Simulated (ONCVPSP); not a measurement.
# Building the ONCV potential for Pd (Z = 46) (PBEsol, scalar-relativistic).

* Element: Pd
* Generator: ONCVPSP 4.0.1
* Type: optimised norm-conserving Vanderbilt (ONCV)
* Functional: PBEsol
* Relativity: scalar-relativistic
* Frozen core: [Kr]
* Valence charge: 10
* Reference configuration: 4d9 (charge +1)
* Partial waves: s scattering state at 0.05 Ha: rc 1.60 bohr, ncon 4, nbas 7, qcut 4.9 1/bohr, 1 projector; p scattering state at 0.13 Ha: rc 1.50 bohr, ncon 4, nbas 8, qcut 5.3 1/bohr, 2 projectors, debl 1.8 Ha; 4d: rc 1.50 bohr, ncon 5, nbas 9, qcut 11.2 1/bohr, 2 projectors, debl 2.3 Ha
* Local potential: polynomial inside 1.10 bohr (lpopt 5, dvloc0 0 Ha)
* Core correction: polynomial model core, fcfact 0.45

All-electron outer shells of the reference configuration (PBEsol, scalar-relativistic, ld1.x):

| shell | level (eV) | outermost node (bohr) | outermost maximum (bohr) |
| --- | --- | --- | --- |
| 4d | -14.62 | 0.45 | 1.09 |

Question: Does the generator finish with these settings?

Answer: No. ONCVPSP 4.0.1 stopped with "optimize: ERROR ps0norm > uunorm, code will stop": the continuity conditions at rc already need more norm inside rc than the all-electron wave has, so norm conservation cannot be met. It happened in the s channel.

Timing: the ONCVPSP run behind this lasted 0.33 s of wall time on one thread (processor not recorded).
